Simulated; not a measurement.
Someone proposes this structure and relaxes it. Si(SiH3)4, start shape: square planar.

```xyz
17

Si     0.0000     0.0000     0.0000
Si     2.1367     0.0000     0.0000
H      2.6307     0.0000     1.3951
H      2.6307    -1.2082    -0.6976
H      2.6307     1.2082    -0.6976
Si     0.0000     2.1367     0.0000
H      0.0000     2.6307    -1.3951
H     -1.2082     2.6307     0.6976
H      1.2082     2.6307     0.6976
Si    -2.1367     0.0000     0.0000
H     -2.6307     0.0000    -1.3951
H     -2.6307    -1.2082     0.6976
H     -2.6307     1.2082     0.6976
Si     0.0000    -2.1367     0.0000
H      0.0000    -2.6307     1.3951
H     -1.2082    -2.6307    -0.6976
H      1.2082    -2.6307    -0.6976
```
Charge 0, spin multiplicity 1.

Task: Where does a relaxation with PBE0/def2-TZVP, restricted take it?

Result: After 12 energy evaluations the energy has fallen by 27.8 kcal/mol and the intended bonds are there, in a shape that is square planar. The end point (C2h): saddle of order 3 or more (1559i, 206i, 41i, 28i cm⁻¹; values under 40i may be noise). The lowest imaginary mode moves mainly H3, H7, H15, H11, H9. The symmetry of the start probably held the run here.
Followed downhill from there, the structure relaxes by a further 83.1 kcal/mol and now the bonds are those of the previous point, in a shape that is tetrahedral (now against before: sorted bond angles differing by up to 71°). The end point (Td): minimum.

Final geometry:
Bond lengths (Å): Si1–Si2 2.341, Si1–Si6 2.341, Si1–Si10 2.342, Si1–Si14 2.342, Si2–H3 1.488, Si2–H4 1.488, Si2–H5 1.488, Si6–H7 1.488, Si6–H8 1.488, Si6–H9 1.488, Si10–H11 1.488, Si10–H12 1.488, Si10–H13 1.488, Si14–H15 1.488, Si14–H16 1.488, Si14–H17 1.488; angles (°): Si2–Si1–Si6 109.4, Si2–Si1–Si10 109.5, Si2–Si1–Si14 109.5, Si6–Si1–Si10 109.5, Si6–Si1–Si14 109.5, Si10–Si1–Si14 109.5, Si1–Si2–H3 110.3, Si1–Si2–H4 110.3, Si1–Si2–H5 110.3, H3–Si2–H4 108.6, H3–Si2–H5 108.6, H4–Si2–H5 108.6, Si1–Si6–H7 110.3, Si1–Si6–H8 110.3, Si1–Si6–H9 110.3, H7–Si6–H8 108.6, H7–Si6–H9 108.6, H8–Si6–H9 108.6, Si1–Si10–H11 110.3, Si1–Si10–H12 110.3, Si1–Si10–H13 110.3, H11–Si10–H12 108.6, H11–Si10–H13 108.6, H12–Si10–H13 108.6, Si1–Si14–H15 110.3, Si1–Si14–H16 110.3, Si1–Si14–H17 110.3, H15–Si14–H16 108.6, H15–Si14–H17 108.6, H16–Si14–H17 108.6.

Bonds are judged by distance (1.2 times the sum of covalent radii, 1.32 for bridging hydrogen, 1.5 where pieces are held stiffly; atoms across a flat four-ring of two O, N, S or halogen bridges, and doubly bridged s-block atoms, are not joined).
